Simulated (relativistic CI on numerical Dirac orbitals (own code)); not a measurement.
Th³⁺: q coefficients and field-shift factors

These numbers are calculated, not measured: Dirac-Coulomb-Breit CI, KLI orbitals optimised for each configuration, valence Slater integrals scaled by 0.85, P86 correlation energy added to each configuration, derivatives by finite differences, QED left out (own radial code, finite nucleus).

Configuration list (outside the closed core [Xe] 4f14 5d10 6s2): 5f6p⁶, 6p⁶6d, 6p⁶7s, 6p⁶7p, 6p⁶7d, 5f6p⁵6d, 6p⁶6f. Double excitations out of closed p, d and f shells are left out; levels of such configurations are missing from the list, as are those of other unlisted configurations, and high levels can miss mixing partners.

With x = (α/α₀)² − 1 an excitation energy changes as ω = ω₀ + qx; K = 2q/ω₀ is the relative enhancement. Terms are leading LS components, so labels can repeat. The field-shift factor is F = δν/δ⟨r²⟩ for the transition from the lowest level.

Lowest level 5f6p⁶ ²F°5/2.

| Level | ω₀ (cm⁻¹) | q (cm⁻¹) | F (GHz/fm²) |
| --- | --- | --- | --- |
| 6p⁶6d ²D3/2 | 3187.0 | -37170 | 32.2 |
| 5f6p⁶ ²F°7/2 | 3809.9 | 1723 | 2.13 |
| 6p⁶6d ²D5/2 | 7565.5 | -34480 | 34.9 |
| 6p⁶7s ²S1/2 | 20579.9 | -77010 | 147 |
| 6p⁶7p ²P°1/2 | 58034.8 | -66520 | 58.5 |
| 6p⁶7p ²P°3/2 | 69461.0 | -50750 | 51.5 |
| 6p⁶7d ²D3/2 | 114379.1 | -49020 | 50.7 |
| 6p⁶7d ²D5/2 | 115999.7 | -47490 | 50.8 |
| 6p⁶6f ²F°5/2 | 123794.0 | -47380 | 51.6 |
| 6p⁶6f ²F°7/2 | 124177.1 | -46870 | 51.5 |
| 5f6p⁵6d ⁴G5/2 | 138935.5 | -1177 | 22.5 |
| 5f6p⁵6d ⁴G7/2 | 143472.9 | 1314 | 23 |
| 5f6p⁵6d ⁴D1/2 | 147316.3 | 755.4 | 22.4 |

For a near-neutral ion this model can misplace configurations by up to about 10,000 cm⁻¹ (more where the count of f electrons changes) and terms by 10 to 25 % of their spread. Rates follow the energies as ν³ (E1, M1) or ν⁵ (E2), so they and the lifetimes can be off by large factors. The fine structure of a lone outer electron comes out too small, for d and f at times inverted, and misplaced configurations move strength between like terms.

(1) Which transition from the lowest level has the largest |K|?

Answers

(1) 6p⁶6d ²D3/2 at 3187.0 cm⁻¹, K = -23.3.
